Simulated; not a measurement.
Results of a calculation; reference values are marked as such.
Kinetic energies: the exact non-interacting value of the Kohn-Sham orbitals and orbital-free approximations, in hartree. Species: Mo [Kr] 4d5 5s1; No [Rn] 5f14 7s2; Ti4+ [Ar]. Level of theory: non-relativistic Kohn-Sham, exchange-only LDA, spin-polarised, spherical densities, point nucleus (a radial shooting solver on a logarithmic mesh with Libxc functionals). Every spin shell is full or empty, so the densities are truly spherical. Functionals are evaluated on that one density, not self-consistently.

functional           Mo       No     Ti4+
exact           3969.33  32772.3  842.294
Thomas-Fermi     3748.0    31377   784.40
TF + vW          5494.4    42058   1250.2
TF + vW/9        3942.0    32564   836.15
APBEK            3974.6    32789   843.27
Perdew 92        3942.4    32566   836.25
Thakkar          3949.1    32497   839.65
Pearson          3930.6    32522   830.33
DePristo-Kress   3966.6    32707   841.90
Ernzerhof        3954.3    32624   840.50

Run times: 3 timed runs behind this took 0.18 to 0.5 s of wall time each, on one thread (processor not recorded).
